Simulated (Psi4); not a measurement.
C$_{3}$H$_{6}$Cl (SMILES CC[CH-]Cl), charge -1, singlet, geometry from GFN2-xTB (a gas-phase anion, which may not be bound at this level); HF/6-31G* (Psi4).

A correct input:

Input for Psi4:
```
memory 2 GB

molecule {
-1 1
  C     0.87874214   -0.57746196    0.01178248
  C     2.36128716   -0.21090347    0.01892378
  C     0.05260727    0.70987802    0.08469850
  H     0.66331677   -1.19415500    0.89661526
  H     0.68416168   -1.22068093   -0.87379508
  H     2.99566787   -1.10167485    0.03968092
  Cl   -1.73162036    0.11908892    0.00897987
  H     2.61173789    0.36877995   -0.87023935
  H     2.58650261    0.40082008    0.89158272
  H     0.14033970    1.19332350   -0.92893097
}

set basis 6-31g*

energy('scf')
print_variables()
```

It converges to -576.49383 Eh.

Edit:
```diff
-}
```

**Question.** What happens when this is run?

**Answer.** The molecule block isn't closed. The program stops before any SCF cycle: `SyntaxError: '{' was never closed`.

Edit:
```diff
 molecule {
--1 1
+-1 3
 set basis 6-31g*
+set reference uhf
```

**Question.** What does the program do after this edit?

**Answer.** The multiplicity was typed as 3. The run ends without an error, but with the wrong result: -576.38857 Eh against -576.49383 Eh for the correct input (66.0 kcal/mol).

Edit:
```diff
-memory 2 GB
+memory 20 MB
```

**Question.** What does the program do after this edit?

**Answer.** The memory is far too small. The program stops before any SCF cycle: `psi4.driver.p4util.exceptions.ValidationError: set_memory(): Requested 19.1 MiB (20.0 MB); minimum 250 MiB (263 MB). Please, sir, I want some more.`.

Edit:
```diff
-  H     2.61173789    0.36877995   -0.87023935
+Hh     2.61173789    0.36877995   -0.87023935
```

**Question.** What happens when this is run?

**Answer.** The element symbol of atom 8 was typed as Hh. The program stops before any SCF cycle: `qcelemental.exceptions.NotAnElementError: Hh`.
